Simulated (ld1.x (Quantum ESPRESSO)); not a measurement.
# Pseudopotential generation for Cm: PAW, LDA (PZ), scalar-relativistic.

| Quantity | Value |
| --- | --- |
| Element | Cm (Z = 96) |
| Generator | ld1.x (Quantum ESPRESSO) 7.5 |
| Type | PAW |
| Functional | LDA (PZ) |
| Relativity | scalar-relativistic |
| Frozen core | [Xe] 4f14 5d10 |
| Valence charge | 18 |
| Reference configuration | 5f7 6s2 6p6 6d1 7s2 7p0 |
| Partial waves | 6s (bound): rcut 2.25, rcutus 2.45 bohr; 7s (bound): rcut 2.25, rcutus 2.45 bohr; 6p (bound): rcut 2.20, rcutus 2.50 bohr; 7p (bound, empty): rcut 2.20, rcutus 2.50 bohr; 6d (bound): rcut 2.65, rcutus 3.05 bohr; 6d channel at 4.6 Ry: rcut 2.65, rcutus 3.05 bohr; 5f (bound): rc 0.45 bohr; 5f channel at 0.25 Ry: rc 0.45 bohr |
| Local potential | all-electron potential smoothed inside 2.90 bohr (lloc = -2) |
| Core correction | a·sin(br)/r model core, default radius (ld1.x builds one for every PAW set, though the input has nlcc=.false.) |
| Augmentation charge | BESSEL, radius 0.35 bohr |

All-electron outer shells of the reference configuration (LDA (PZ), scalar-relativistic, ld1.x):

```csv
shell,level (eV),outermost node (bohr),outermost maximum (bohr)
5p,-247.42,0.38,0.65
5d,-121.03,0.40,0.73
6s,-56.28,0.71,1.23
6p,-26.10,0.82,1.49
5f,-6.92,0.40,0.91
7s,-4.71,1.60,3.23
6d,-2.18,0.98,2.25
7p,-1.18,2.06,4.76
```

Q: Is a potential produced?

A: No. ld1.x (Quantum ESPRESSO) 7.5 stopped with "invmat: error in DGETRF": a PAW channel has rcut = rcutus, so it is not pseudised and its block of the matrix B = ⟨φ|χ⟩ is zero.

Timing: the run behind this lasted 1 s of wall time on one thread (processor not recorded).
